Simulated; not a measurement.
Reaction (substitution at a C–Si bond): `C[SiH](F)[SiH2]O` + `C[O][GaH][OH]` → `C[O][GaH][O]C` + `O[SiH2][SiH2]F`

Computed with an electronic-structure code on PBE0-D4/def2-TZVP structures; ΔE is electronic, products minus reactants. CBS: MP2 limit from def2 TZ/QZ plus the TZ coupled-cluster correction, frozen cores. This one scheme is used for every species. Functionals use def2-TZVPP. B3LYP here is the variant with VWN-RPA as its local correlation; programs differ in this. For Ga outer-core shells are correlated without core-valence functions, which leaves a few kJ/mol of doubt a bond. Scalar relativity is left out up to krypton. One conformer a species, not always the lowest.

| level | ΔE (kJ/mol) | difference from CCSD(T)/CBS |
| --- | --- | --- |
| PBE-D4 | 110.9 | -1.0 |
| r2SCAN-D4 | 113.5 | 1.6 |
| PBE0-D4 | 111.6 | -0.3 |
| B3LYP-D4 | 104.5 | -7.4 |
| ωB97X-V | 105.6 | -6.3 |
| ωB97M-V | 111.9 | 0.0 |
| B2PLYP | 106.3 | -5.6 |
| PBE | 109.5 | -2.4 |
| r2SCAN | 113.0 | 1.1 |
| PBE0 | 110.2 | -1.7 |
| B3LYP | 102.2 | -9.7 |
| HF/def2-TZVPP | 92.0 | -19.9 |
| MP2/def2-TZVPP | 115.0 | 3.1 |
| SCS-MP2/def2-TZVPP | 106.3 | -5.6 |
| CCSD/def2-TZVPP | 106.2 | -5.7 |
| CCSD(T)/def2-TZVPP | 107.8 | -4.1 |
| HF/def2-QZVPP | 91.8 | -20.1 |
| MP2/def2-QZVPP | 117.3 | 5.4 |
| SCS-MP2/def2-QZVPP | 108.8 | -3.1 |
| HF/CBS(def2) | 91.8 | -20.1 |
| MP2/CBS(def2) | 119.1 | 7.2 |
| CCSD/CBS(def2) | 110.3 | -1.6 |
| CCSD(T)/CBS | 111.9 | 0 |

Largest T1 diagnostic among the species: 0.015.

In def2-TZVPP, CCSD(T) changes the Hartree–Fock value by +15.7 kJ/mol (the triples alone add +1.5 kJ/mol) and MP2 changes it by +23.0 kJ/mol.

CCSD(T)/CBS has its own doubt, a few kJ/mol and more with outer-core shells, so smaller differences from it don't rank the levels.

Wall-clock times of runs on species here (9 to 12 atoms): PBE-D4/def2-TZVPP single point (4 runs), 2.3 to 7 s each on 2 to 4 threads; PBE0-D4/def2-TZVP vibrational analysis (3 runs), 2.4 to 11 min each on 2 to 4 threads, plus one NVIDIA H100 GPU for one of the runs. They ran on AMD EPYC 7R13 or Arm Neoverse V2 (where recorded). Some hosts and some GPUs were shared, so the times are rough. The program was a development build.
